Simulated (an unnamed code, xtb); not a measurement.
**CH2F3Te+: which of two isomers lies lower**

Structure a is `FC[Te+](F)F`, a singlet and structure b is `FC(F)(F)[TeH2+]`, a singlet. Both are isolated ions in the gas phase, relaxed with PBE0-D3(BJ)/def2-SVP, each in the lowest conformer that the search found.

a (Å):

```xyz
7

C     0.2447   -0.4099   -0.7414
F    -0.9619    0.4365    1.8514
F    -0.9325    2.2839   -0.2399
F     1.4876   -0.7691   -1.0259
Te    0.3083    1.2450    0.7217
H    -0.2960    0.0222   -1.6024
H    -0.3321   -1.1960   -0.2220
```

b (Å):

```yaml
atoms:
  - { symbol: C, position_ang: [-0.2280, 2.7022, -2.7832] }
  - { symbol: F, position_ang: [0.6486, 3.0139, -3.6933] }
  - { symbol: F, position_ang: [-0.5550, 3.7316, -2.0595] }
  - { symbol: F, position_ang: [-1.2748, 2.1248, -3.2977] }
  - { symbol: Te, position_ang: [0.7655, 1.1523, -1.4363] }
  - { symbol: H, position_ang: [-0.4171, 1.3417, -0.2743] }
  - { symbol: H, position_ang: [1.7128, 2.3227, -0.7169] }
```

Q: Which of the two would you expect CCSD(T)/def2-SVP + ΔMP2/def2-TZVPP electronic energies to favour?

A: Too close to call at this level: CCSD(T)/def2-SVP + ΔMP2/def2-TZVPP gives E(b) − E(a) = +0.003 eV.

Level by level:

```tsv
level	geometry	E(b) − E(a) (eV)	departure from the last row (eV)	job, with rough time for the two
PBE0-D3(BJ)/def2-SVP	PBE0-D3(BJ)/def2-SVP	−0.743	−0.746	optimisation, 3 min
HF/def2-SVP	PBE0-D3(BJ)/def2-SVP	−0.788	−0.791	part of the CCSD(T) run
MP2/def2-SVP	PBE0-D3(BJ)/def2-SVP	−0.523	−0.526	part of the CCSD(T) run
CCSD(T)/def2-SVP	PBE0-D3(BJ)/def2-SVP	−0.631	−0.634	single point
CCSD(T)/def2-SVP + ΔMP2/def2-TZVPP	PBE0-D3(BJ)/def2-SVP	+0.003		single point, 56 s
```

As drawn, b has 2 C–F, 2 Te–H in place of 2 F–Te, 2 C–H.

The largest departure from CCSD(T)/def2-SVP + ΔMP2/def2-TZVPP is that of HF/def2-SVP, 0.791 eV. Levels run at GFN2-xTB geometries aren't shown. The last row adds to CCSD(T) the change of the MP2 difference between the two basis sets, here +0.634 eV, a large step that makes the value less sure.

With harmonic frequencies from PBE0-D3(BJ)/def2-SVP (ideal gas, rigid rotor, one conformer each, 298.15 K, 1 atm): on the last row, ΔE + ΔZPE = −0.127 eV. A mode under 50 cm⁻¹ makes harmonic enthalpies and free energies unreliable, so none is given.

The correlated steps freeze 8 core orbitals; the filled d shell of Te is correlated, in a basis made for valence electrons. Atoms past krypton carry core potentials in the def2 sets and no spin–orbit term is included. Codes used: unnamed code; the last row on 1 thread of Intel(R) Xeon(R) Platinum 8259CL CPU @ 2.50GHz (Skylake/Cascade Lake) on a shared host.
